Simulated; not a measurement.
Reactions of `[CH3][Ta](=[NH])([OH])[Cl]`.

Isolated molecules relaxed with PBE0-D4/def2-TZVP; ΔE leaves out vibrations. CBS: MP2 limit from def2 TZ/QZ plus the TZ coupled-cluster correction, frozen cores. This one scheme is used for every species. Functionals use def2-TZVPP. Elements past krypton have def2 core potentials. For Ta outer-core shells are correlated without core-valence functions, which leaves a few kJ/mol of doubt a bond. Each species was taken in one conformer, which may not be the lowest.

| reaction | r2SCAN-D4 (kJ/mol) | MP2/CBS(def2) (kJ/mol) | ωB97M-V (kJ/mol) | CCSD(T)/def2-SVP (kJ/mol) | CCSD(T)/CBS(def2) (kJ/mol) |
| --- | --- | --- | --- | --- | --- |
| `[CH3][Ta](=[NH])([OH])[Cl]` + H₂O → `[NH]=[Ta]([OH])([OH])[Cl]` + CH₄ | -179 | -166 | -174 | -190 | -167 |
| `[CH3][Ta](=[NH])([OH])[Cl]` + HCl → `[CH3][Ta](=[NH])([Cl])[Cl]` + H₂O | -38 | -51 | -34 | -30 | -42 |
| `[CH3][Ta](=[NH])([OH])[Cl]` + H₂O → `[CH3][Ta](=[NH])([OH])[OH]` + HCl | 9 | 22 | 6 | -5 | 12 |
| `[CH3][Ta](=[NH])([OH])[Cl]` + NH₃ → `[NH]=[Ta]([NH2])([OH])[Cl]` + CH₄ | -129 | -126 | -126 | -142 | -125 |

Largest T1 diagnostic: 0.018, for `[CH3][Ta](=[NH])([OH])[OH]`.

Wall times of runs on species here (2 to 11 atoms): PBE0-D4/def2-TZVPP single point (9 runs), 0.2 to 5.5 s each; CCSD(T)/def2-TZVPP single point (9 runs), 0.25 s to 6.9 min each. They ran on 2 to 4 threads of various AMD EPYC, Arm Neoverse and Intel Xeon processors (where recorded). Some hosts were shared, so the times are rough. The program was a development build.
